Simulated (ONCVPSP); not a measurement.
Before and after: ONCV potential for mendelevium (Md)

ONCVPSP 4.0.1 input, shortened (lines: element, Z, core and valence counts, functional; n l f; lmax; l rc ep ncon nbas qcut; lloc lpopt rc5 dvloc0; l nproj debl; icmod fcfact rcfact), PBE, scalar-relativistic:

```
  Md 101.00   13    3        4      upf
    1    0    2.00
    2    0    2.00
    2    1    6.00
    3    0    2.00
    3    1    6.00
    3    2   10.00
    4    0    2.00
    4    1    6.00
    4    2   10.00
    4    3   14.00
    5    0    2.00
    5    1    6.00
    5    2   10.00
    5    3   13.00
    6    0    2.00
    6    1    6.00
    3
    0    2.05    0.00    3    8    7.00
    1    1.50    0.00    3    8    4.90
    2    1.80    0.18    4    9    6.20
    3    0.95    0.00    4    8   10.60
    4    5    0.90    6.00
    0    2    2.70
    1    1    2.10
    2    2    3.40
    3    2    1.80
    3    5.75    1.70
```

In the s channel the program set the typed energies aside and used -2.832, 0.050 Ha. In the d channel the program set the typed energies aside and used 0.050, 3.450 Ha.

Change: all radii but the core radius scaled by about 1.31 (s 2.68, p 1.96, d 2.36, f 1.24 bohr); local potential polynomial inside 1.18 bohr (lpopt 5, dvloc0 6 Ha).

Cutoffs: the cutoffs (Ha) at which the residual kinetic energy of the hardest occupied pseudo-wave falls to 1 and 0.1 mHa per electron; they do not see the model core or the augmentation charge, which bear on the density cutoff. Errors are all-electron minus pseudo energies relative to the spin-unpolarised reference configuration.

Q: Predict the effect on cutoff, ghosts and configuration errors.

A: The potential gets softer (280 Ha and 318 Ha → 78 Ha and 171 Ha); the bound ghost in p, s disappears; the lowest positive-energy flag moves from d at 107.9 eV to s at 3.1 eV; of the 3 tests that both files solve, the error grows in 3 and shrinks in 0 by more than 15 % and 0.3 meV (median size 8.2 → 29.4 meV). A larger radius leaves more room for a smooth pseudo-wave, so fewer plane waves are needed. More of the atom is replaced by a form fitted at one configuration, so other configurations suffer.

| quantity | base | changed |
| --- | --- | --- |
| cutoff, loose | 280 Ha | 78 Ha |
| cutoff, tight | 318 Ha | 171 Ha |
| loose cutoff by channel | s 15 Ha, p 64 Ha, f 280 Ha | s 11 Ha, p 6.8 Ha, f 78 Ha |
| bound ghosts | s, p | none |
| GHOST(+) flags under 300 eV | d at 107.9 eV | s at 3.1 eV |
| tests with a reliable result | 3 of 4 | 3 of 4 |
| error for 5f13 6s2 6p6 7s2, meV [ΔE -19.59 eV] | +8.2 | +29 |
| error for 5f13 6s2 6p6 7s1, meV [ΔE -12.78 eV] | +7.0 | +20 |
| error for 5f12 6s2 6p6, meV [ΔE 27.96 eV] | +16 | +140 |
| rms error of d²Exc/dni dnj with the model core, mHa | 4.70 | 5.09 |

 A true bound ghost makes a file unfit for plane-wave use even where its test errors are small: the radial tests pick states by their node count and pass the ghost by.

Timing: of two timed runs behind this, the shorter took 7.7 s of wall time and the longer 9.3 s, on one thread (processor not recorded).
